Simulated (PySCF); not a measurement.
PySCF 2.14 output of an unrestricted LDA calculation on a single atom or ion in cc-pwCVTZ-X2C, with scalar relativity by spin-free X2C-1e:

```
SCF conv_tol = 1e-09
number electrons alpha = 50  beta = 44
    P. A. M. Dirac.,  Math. Proc. Cambridge Philos. Soc. 26, 376 (1930)
    F. Bloch.,  Z. Phys. 57, 545 (1929)
    S. H. Vosko, L. Wilk, and M. Nusair.,  Can. J. Phys. 58, 1200 (1980)
cycle= 1 E= -31209.7509484921  delta_E= -0.0558  |g|= 0.284  |ddm|= 0.59
cycle= 2 E= -31209.7427088902  delta_E= 0.00824  |g|= 0.39  |ddm|= 0.16
cycle= 3 E= -31209.7559761536  delta_E= -0.0133  |g|= 0.0557  |ddm|= 0.115
cycle= 4 E= -31209.7563025886  delta_E= -0.000326  |g|= 0.00177  |ddm|= 0.0173
cycle= 5 E= -31209.7563030451  delta_E= -4.57e-07  |g|= 0.000355  |ddm|= 0.000845
cycle= 6 E= -31209.7563030664  delta_E= -2.13e-08  |g|= 0.00011  |ddm|= 0.000172
cycle= 7 E= -31209.7563030687  delta_E= -2.3e-09  |g|= 1.12e-05  |ddm|= 4.79e-05
cycle= 8 E= -31209.7563030688  delta_E= -4.73e-11  |g|= 7.86e-08  |ddm|= 4.09e-06
converged SCF energy = -31209.7563030688  <S^2> = 12.003492  2S+1 = 7.0009975
```

The run itself started from symmetry-adapted Hartree-Fock orbitals and held the occupation by maximum overlap, on a logarithmic radial grid, so the iterations belong to that start.

Q: Which element, charge and spin multiplicity is this?

A: Cm(2+) (curium, charge +2), multiplicity 7; the state was [Rn] 5f8, high-spin 7F determinant.

Spin-orbit coupling, absent here, splits the open shell strongly.

The PySCF run behind this took 5.4 s of wall time on one thread of Intel Xeon 6975P-C. The host was shared with other jobs, which can slow a run. Work shared with other runs, such as the integrals, isn't counted.
